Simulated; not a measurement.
Valence configurations of Db (all share [Rn]). All-electron calculation, Dirac Kohn-Sham, LDA (Slater exchange, Perdew-Wang correlation), spin-unpolarised, spherical densities, finite nucleus; open shells are shared between the two j in proportion to 2j + 1; Fermi nuclear charge, rms radius 5.96 fm (estimated from 0.836 A^(1/3) + 0.57 fm). Program: a radial shooting solver on a logarithmic mesh with Libxc functionals. Energies are relative to 5f14 6d3 7s2; eigenvalues in eV.

valence,E (eV),e(5f5/2),e(5f7/2),e(6d3/2),e(6d5/2),e(7p1/2)
5f14 6d3 7s2,0.000,-24.980,-21.639,-3.881,-2.739,-
5f14 6d2 7s2 7p1,2.263,-27.988,-24.643,-6.059,-4.756,-3.447
5f14 6d4 7s1,3.469,-24.082,-20.743,-3.421,-2.351,-
5f14 6d3 7s1 7p1,5.274,-26.762,-23.420,-5.373,-4.152,-3.258
5f13.5 6d3 7s2 7p0.5,11.689,-29.149,-25.746,-5.518,-4.186,-2.958
5f13 6d4 7s2,22.045,-30.265,-26.802,-4.877,-3.515,-
5f13 6d3 7s2 7p1,25.229,-33.468,-30.000,-7.255,-5.735,-3.611
5f12 6d5 7s2,48.476,-35.604,-32.018,-5.853,-4.280,-
5f12 6d3 7s2 7p2,58.147,-42.411,-38.816,-10.910,-9.025,-4.898
5f12 6d2 7s2 7p3,65.265,-45.891,-42.288,-13.376,-11.338,-5.983

NIST lists [Rn] 5f14 6d3 7s2 as the ground configuration; this level of theory agrees among the configurations tried. The energies are those of spherical spin-averaged densities, not of single terms.

Timing: 10 timed runs behind this took 0.12 to 0.13 s of wall time each (median 0.13 s), on one thread (processor not recorded).
